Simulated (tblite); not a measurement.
C9H9 (doublet state).
Numbering: `[CH2:1]=[C:2]([CH3:3])[c:4]1[cH:5][cH:6][c:7][cH:8][cH:9]1` (hydrogens: H10, H11 on C1; H12, H13, H14 on C3; H15 on C5; H16 on C6; H17 on C8; H18 on C9)
Bond orders are those of one Lewis drawing.

Computed with GFN2-xTB (tblite), gas phase: L-BFGS steps from a force-field or distance-geometry start until the largest atomic force falls under 0.01 eV/Å.

Step 0: E = -645.2896 eV
```
atom  x, y, z in Å  |  force x, y, z in eV/Å
C1     -1.7382   -1.1106    1.0929   -0.296   0.713  -0.664
C2     -1.2506   -0.2227    0.2011    0.126  -1.094   1.165
C3     -2.1315    0.6067   -0.6564   -0.737   0.407  -0.068
C4      0.2157   -0.0539    0.0462    0.394   0.067   0.664
C5      0.7994    0.0075   -1.2110    0.139   0.123  -0.336
C6      2.1754    0.1808   -1.3665    0.837   0.102   0.979
C7      2.9938    0.2941   -0.2442   -2.127  -0.273   0.291
C8      2.4366    0.2347    1.0341    0.302   0.000  -0.866
C9      1.0564    0.0535    1.1786   -0.051   0.021  -0.532
H10    -2.8223   -1.2412    1.2154    0.661   0.078  -0.074
H11    -1.1143   -1.7378    1.7090    0.010   0.110  -0.116
H12    -1.8569    1.6629   -0.6057    0.157  -0.116  -0.084
H13    -2.0989    0.2859   -1.6936    0.153   0.014  -0.123
H14    -3.1838    0.5444   -0.3466    0.300  -0.132   0.051
H15     0.1885   -0.0767   -2.1119    0.191   0.006   0.298
H16     2.6223    0.2288   -2.3413   -0.051  -0.016  -0.280
H17     3.0686    0.3263    1.9074   -0.099  -0.010  -0.006
H18     0.6310    0.0237    2.1807    0.091  -0.001  -0.297
```

Question: Estimate the geometry and energy of step 1. (The exact step hangs on the optimiser's Hessian estimate; all steps are aligned on step 0, rigid shifts and turns removed.)

Answer: E = -645.3768 eV, largest force 0.943 eV/Å
```
atom  x, y, z in Å  |  force x, y, z in eV/Å
C1     -1.7424   -1.1004    1.0834   -0.263  -0.626   0.655
C2     -1.2489   -0.2383    0.2178    0.327   0.565  -0.493
C3     -2.1420    0.6125   -0.6574    0.096  -0.116   0.117
C4      0.2213   -0.0530    0.0557    0.097  -0.030  -0.143
C5      0.8014    0.0093   -1.2158    0.243   0.116   0.250
C6      2.1873    0.1823   -1.3525   -0.301  -0.044  -0.459
C7      2.9634    0.2902   -0.2400   -0.519  -0.067   0.314
C8      2.4409    0.2347    1.0217   -0.200  -0.041   0.323
C9      1.0556    0.0538    1.1710    0.199   0.062   0.035
H10    -2.8128   -1.2401    1.2143    0.303   0.071  -0.071
H11    -1.1142   -1.7362    1.7073   -0.178   0.266  -0.263
H12    -1.8547    1.6613   -0.6069    0.144  -0.035  -0.047
H13    -2.0967    0.2861   -1.6954    0.119   0.032  -0.003
H14    -3.1795    0.5425   -0.3459   -0.045  -0.110   0.125
H15     0.1912   -0.0766   -2.1076    0.101  -0.003   0.124
H16     2.6216    0.2286   -2.3453   -0.083  -0.017   0.078
H17     3.0672    0.3262    1.9073   -0.166  -0.023  -0.206
H18     0.6323    0.0236    2.1765    0.125  -0.001  -0.334
```

The energy changes by -0.0872 eV. The first-order estimate −F·Δx gives -0.1934 eV and the mean of the old and new forces, exact on a quadratic surface, -0.0857 eV. The step makes an angle of 0° with the force vector and moves no atom by more than 0.031 Å.

What follows is the cost of the whole relaxation. The run took 0.23 s on an AMD EPYC with one thread, shared host with 64 logical CPUs at a one-minute load of 59.
